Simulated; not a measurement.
Values are calculated unless marked as measured or tabulated.
Task: The neptunium ion Np42+, 51 electrons, occupied as [Kr] 4d10 4f5. Code: a radial shooting solver on a logarithmic mesh with Libxc functionals. Model: Dirac Kohn-Sham, BP86, spin-unpolarised, spherical densities, point nucleus; open shells fill j = l - 1/2 first. Some entries of the table are withheld. Estimate them.

| orbital | occ. | eigenvalue (Ry) | <r^2> (bohr^2) | <r> (bohr) |
|---|---|---|---|---|
| 1s1/2 | 2 | -8870.741 | (1) | 0.01342 |
| 2s1/2 | 2 | -1766.845 | 0.003726 | 0.05553 |
| 2p1/2 | 2 | -1708.485 | 0.002563 | 0.04492 |
| 2p3/2 | 4 | -1411.184 | 0.003727 | 0.05529 |
| 3s1/2 | 2 | -540.9117 | 0.02392 | 0.1441 |
| 3p1/2 | 2 | -514.6927 | (2) | 0.1353 |
| 3p3/2 | 4 | -445.2993 | (3) | 0.1536 |
| 3d3/2 | 4 | -404.4665 | 0.02050 | 0.1323 |
| 3d5/2 | 6 | -390.4572 | 0.02207 | 0.1377 |
| 4s1/2 | 2 | -222.1046 | 0.1027 | 0.3017 |
| 4p1/2 | 2 | -210.2959 | 0.1011 | (4) |
| 4p3/2 | 4 | -189.8239 | 0.1223 | (5) |
| 4d3/2 | 4 | -171.3892 | (6) | 0.3187 |
| 4d5/2 | 6 | -167.3936 | (7) | 0.3271 |
| 4f5/2 | 5 | -144.3837 | 0.1033 | 0.3010 |
| 4f7/2 | 0 | -143.2076 | 0.1057 | 0.3047 |

Result: 
(1) 1s1/2 <r^2> (bohr^2): 0.0002533
(2) 3p1/2 <r^2> (bohr^2): 0.02146
(3) 3p3/2 <r^2> (bohr^2): 0.02740
(4) 4p1/2 <r> (bohr): 0.2982
(5) 4p3/2 <r> (bohr): 0.3286
(6) 4d3/2 <r^2> (bohr^2): 0.1165
(7) 4d5/2 <r^2> (bohr^2): 0.1225

Time and hardware: the calculation behind this needed 0.2 s of wall time on one thread (processor not recorded).
